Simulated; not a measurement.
The numbers below are computed, except where a source is named.
Question: These are the eigenvalues of the occupied orbitals of an atom or ion with whole-number occupations (eV). Code: a radial shooting solver on a logarithmic mesh with Libxc functionals. Model: non-relativistic Kohn-Sham, LDA (Slater exchange, Perdew-Wang correlation), spin-unpolarised, spherical densities, point nucleus.

| orbital | eigenvalue |
|---|---|
| 1s | -140099.2 |
| 2s | -25123.43 |
| 2p | -24442.50 |
| 3s | -6692.797 |
| 3p | -6346.384 |
| 3d | -5696.710 |
| 4s | -1854.938 |
| 4p | -1685.808 |
| 4d | -1367.434 |
| 4f | -919.1310 |
| 5s | -447.1058 |
| 5p | -374.6406 |
| 5d | -243.5822 |
| 6s | -82.5434 |
| 5f | -79.3166 |
| 6p | -59.9483 |
| 6d | -25.8052 |
| 7s | -18.5132 |

Which element is it, and in what charge state? The configuration may be excited.

Answer: Z = 108, hassium, charge +2: Hs2+ in [Rn] 5f14 6d5 7s1. The list shows which subshells hold electrons but not how many an open one holds; the 1s level, -5148.6 hartree, gives Z - s = 101.5 by -(Z - s)^2/2, which with screening narrows Z to a few neighbours, and the depths of the outer levels then fix element, charge and occupations together.

The run behind this needed 0.14 s on one thread (processor not recorded).
